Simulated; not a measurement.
Input (MP2/6-311+G**): The .json file is the Basis Set Exchange's 6-311+G**.

Input:
```yaml
crystal:
  periodic: [false, false, false]
  atoms:
    - {symbol: F, position_ang: [-1.24266700, 0.45784600, -0.84355100]}
    - {symbol: C, position_ang: [-0.34057500, 0.08116400, 0.06912800]}
    - {symbol: F, position_ang: [-1.01240300, -0.28696500, 1.16538200]}
    - {symbol: C, position_ang: [0.91024800, 0.91430600, 0.23464600]}
    - {symbol: C, position_ang: [1.56088100, -0.14473100, -0.23256800]}
    - {symbol: O, position_ang: [0.47768900, -1.01079200, -0.42950300]}
    - {symbol: H, position_ang: [1.12676500, 1.90769400, 0.57812600]}
    - {symbol: H, position_ang: [2.56403300, -0.46371600, -0.46581300]}
basis:
  gaussian:
    orbitals: 6-311+G__.json
total_charge: 1
magnetization: {spin_polarized: true, initial_magnetization: 1}
correlation: {method: mp2, electrons: outside_noble_gas}
```

Output:

```
Functional definition: HF
integrals: 0.16 GiB planned
1146 factors; integrals over basis functions are off by at most 1.2e-3 eV
mean field: 0.57 GiB planned
mean field evaluation 1: about -10558.0819 eV, gradient 3.8e1 eV
mean field evaluation 2: about -10558.0915 eV, gradient 3.8e1 eV
mean field evaluation 4: about -10563.4061 eV, gradient 3.8e0 eV
mean field evaluation 8: about -10563.5276 eV, gradient 3.4e-1 eV
mean field evaluation 16: about -10563.5416 eV, gradient 6.3e-5 eV
mean field -10563.54158051 eV, -388.2029928582 hartree, gradient 1.7e-6 eV, S^2 0.813194; 2 other end points of the search recorded, 0 dependent functions left out
6 core orbitals not correlated
reference -10563.54158051 eV, -388.2029928582 hartree; 17, 16 occupied and 121, 122 virtual orbitals, 1146 factors
second order -26.67819976 eV of doubles, -0.00000000 eV of singles
Total energy: -10590.21978028 eV, -389.1833986164 hartree
```

The dipole moment of an ion depends on the origin.

The geometry given is a B3LYP-D3(BJ)/def2-TZVP minimum of the species of charge 0 and multiplicity 1, not of this state.
